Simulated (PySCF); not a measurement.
ethylene glycol (C2H6O2), SMILES OCCO. Atoms are numbered in the order given.

```xyz
10

O      1.3353    -0.5231    -0.0194
C      0.6145     0.6581    -0.2879
C     -0.8342     0.2474    -0.4290
O     -1.2816    -0.3992     0.7251
H      2.2080    -0.2917     0.3097
H      0.7028     1.3804     0.5463
H      0.9638     1.1578    -1.2131
H     -1.4615     1.1381    -0.5934
H     -0.9329    -0.3957    -1.3284
H     -0.5920    -1.0431     0.9347
```
Charge 0, spin multiplicity 1.

Coordinates come from a PBE0-D3(BJ)/def2-SVP optimisation. The values are those of a single conformer.

The numbers are results of PySCF with r2SCAN/def2-TZVP, not measurements.

Atomic charges (e):

```tsv
atom	meta-Löwdin	IAO	Mulliken
O1	-0.55	-0.56	[?]
C2	-0.01	-0.06	[?]
C3	0.01	-0.04	[?]
O4	-0.54	-0.56	[?]
H5	0.35	0.37	[?]
H6	0.09	0.12	[?]
H7	0.09	0.12	[?]
H8	0.12	0.15	[?]
H9	0.09	0.12	[?]
H10	0.34	0.36	[?]
```

Task: What belongs in the gaps? (Estimate from the structure and the level; the computed values follow.)

Result: 
- O1, Mulliken: -0.48
- C2, Mulliken: -0.03
- C3, Mulliken: 0.07
- O4, Mulliken: -0.48
- H5, Mulliken: 0.31
- H6, Mulliken: 0.08
- H7, Mulliken: 0.07
- H8, Mulliken: 0.08
- H9, Mulliken: 0.07
- H10, Mulliken: 0.31

Task: Give the Mayer and Wiberg (Löwdin basis) orders of the bonds. (Estimate from the structure and the level; the computed values follow.)

Result: 
```
bond    Mayer  Wiberg
------  -----  ------
O1–C2    1.00    1.58
C2–C3    0.99    1.28
C3–O4    1.00    1.63
O1–H5    0.90    1.03
C2–H6    0.96    0.88
C2–H7    0.95    0.88
C3–H8    0.96    0.87
C3–H9    0.95    0.87
O4–H10   0.88    1.00
```
